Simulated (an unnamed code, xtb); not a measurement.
## Isomers of C7H3NS in order of energy

6 gas-phase structures of C7H3NS, from a drawn sample of its isomers (lower ones may exist). Each was relaxed with GFN2-xTB:

A. `N#CC#Cc1cccs1`, a singlet
B. `C#Cc1ccc(C#N)s1`, a singlet
C. `C#CC#Cc1cscn1`, a singlet
D. `C#Cc1sccc1C#N`, a singlet
E. `C#Cc1ccsc1C#N`, a singlet
F. `C#Cc1csnc1C#C`, a singlet

Q: Make a reasoned guess at their ranking by r2SCAN-D4/def2-SVP single-point energy.

A: Calculated order at r2SCAN-D4/def2-SVP: A (0.0), B (5.8), D (6.0), E (6.8), C (32.3), F (46.7) kcal/mol. Less than 1 kcal/mol parts B and D; D and E, so the order within those pairs means little.

Energies above the lowest of each column, in kcal/mol; the last columns are at PBE-D3(BJ)/def2-SVP geometries and were run for some of them only (a dash: not run or not comparable):

```tsv
structure	GFN2-xTB	HF/STO-3G	r2SCAN-D4/def2-SVP	PBE-D3(BJ)/def2-SVP	CCSD(T)/def2-SVP + ΔMP2/def2-TZVPP
A	0.0	0.0	0.0	0.0	0.0
B	2.8	2.3	5.8	6.2	1.6
D	2.8	1.7	6.0	6.4	0.7
E	3.3	2.9	6.8	7.3	1.5
C	14.1	42.7	32.3	–	–
F	20.9	53.3	46.7	–	–
```

Every level run on A puts it lowest or level with the lowest. CCSD(T)/def2-SVP + ΔMP2/def2-TZVPP orders those it was run on as A (0.0), D (0.7), E (1.5), B (1.6) kcal/mol. Less than 1 kcal/mol parts A and D; D and E; E and B, so the order within those pairs means little. Frequencies (GFN2-xTB) were run for A, B, D, E alone. ΔMP2 is the change of the MP2 energy from the smaller to the larger basis.

Over these structures GFN2-xTB departs from r2SCAN-D4/def2-SVP by 8.7 kcal/mol on average once a common shift is removed. The r2SCAN-D4/def2-SVP energy: about 2 s on a shared host. (unnamed code, xtb 6.7.1.)

Hardware used for the timed runs behind this: 4 threads of Arm Neoverse V1. The machines were shared with other jobs. The unnamed code was a development build.
